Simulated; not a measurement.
Computed with an electronic-structure code on PBE0-D4/def2-TZVP structures; ΔE is electronic, products minus reactants. CBS: MP2 limit from def2 TZ/QZ plus the TZ coupled-cluster correction, frozen cores. This one scheme is used for every species. Each species was taken in one conformer, which may not be the lowest.

Consider the ligand exchange at a B–N bond: `NB(F)Cl` + `CC(C)N` → `CC(C)NB(F)Cl` + NH₃.

`NB(F)Cl`:

Z-matrix (Å, degrees):
```
N
B 1 1.388
H 1 1.003 2 122.7
H 1 1.005 2 122.0 3 180.0
F 2 1.328 1 120.6 3 -180.0
Cl 2 1.766 1 121.2 3 -0.0
```

`CC(C)N`:

```xyz
13

C     0.157    0.177   -1.368
C     0.323    0.085    0.137
C    -0.904    0.607    0.862
N     0.527   -1.312    0.504
H     1.044   -0.198   -1.887
H    -0.700   -0.421   -1.689
H     0.000    1.211   -1.682
H     1.179    0.719    0.422
H    -1.090    1.654    0.611
H    -0.779    0.542    1.947
H    -1.782    0.018    0.587
H     1.356   -1.680    0.054
H     0.667   -1.401    1.503
```

`CC(C)NB(F)Cl`:

Z-matrix (Å, degrees):
```
C
C 1 1.520
H 1 1.092 2 110.8
H 1 1.095 2 110.7 3 119.4
H 1 1.091 2 110.8 3 -120.5
C 2 1.520 1 111.8 3 -58.0
N 2 1.452 1 110.6 3 178.2
H 2 1.093 1 108.7 3 61.9
H 6 1.092 2 110.8 1 58.0
H 6 1.095 2 110.7 1 -61.5
H 6 1.091 2 110.8 1 178.5
B 7 1.386 2 129.0 1 -119.2
H 7 1.010 2 114.4 1 61.2
F 12 1.332 7 119.9 2 -179.9
Cl 12 1.768 7 122.6 2 0.1
```

NH₃:

Cartesian coordinates in Å:
```
N -0.074 0.196 0.189
H 0.703 -0.366 0.515
H -0.836 -0.440 -0.013
H 0.208 0.610 -0.691
```

```json
{"level": "HF/def2-TZVPP", "ΔE (kcal/mol)": "0.2"}
{"level": "SCS-MP2/def2-TZVPP", "ΔE (kcal/mol)": "-2.2"}
{"level": "CCSD/def2-TZVPP", "ΔE (kcal/mol)": "-1.9"}
{"level": "SCS-MP2/def2-QZVPP", "ΔE (kcal/mol)": "-2.2"}
```

**Question.** What does CCSD(T)/CBS give? (Best estimate.)

**Answer.** The calculation gave: -2.5 kcal/mol. The listed levels differ from it by 2.7, 0.3, 0.6, 0.3 kcal/mol.

Largest T1 diagnostic among the species: 0.011.

In def2-TZVPP, CCSD(T) changes the Hartree–Fock value by −2.6 kcal/mol (the triples alone add −0.5 kcal/mol) and MP2 changes it by −2.9 kcal/mol. The D4 term adds −1.6 kcal/mol with B3LYP and −1.0 kcal/mol with PBE0; it sums over pairs of atoms, weighted by their polarisabilities, and B3LYP, whose exchange is more repulsive, gets the larger term.

B3LYP here is the variant with VWN-RPA as its local correlation; programs differ in this.

CCSD(T)/CBS has its own doubt, a few kJ/mol and more with outer-core shells, so smaller differences from it don't rank the levels.

Wall-clock times of runs on species here (4 to 15 atoms): PBE0-D4/def2-TZVPP single point (4 runs), 0.46 to 2.6 s each on 2 to 4 threads, plus one NVIDIA H100 GPU for one of the runs; PBE0-D4/def2-TZVP relaxation (4 runs), 2.4 to 20 s each on 2 to 4 threads, plus one NVIDIA H100 GPU for one of the runs; MP2/def2-QZVPP single point (3 runs), 4.4 to 21 s each on 2 to 4 threads, plus one NVIDIA H100 GPU for one of the runs; PBE0-D4/def2-TZVP vibrational analysis (3 runs), 7.5 s to 1.7 min each on 2 to 4 threads. They ran on AMD EPYC 7R13 or Arm Neoverse V2 (where recorded). Some hosts and some GPUs were shared, so the times are rough. The program was a development build.
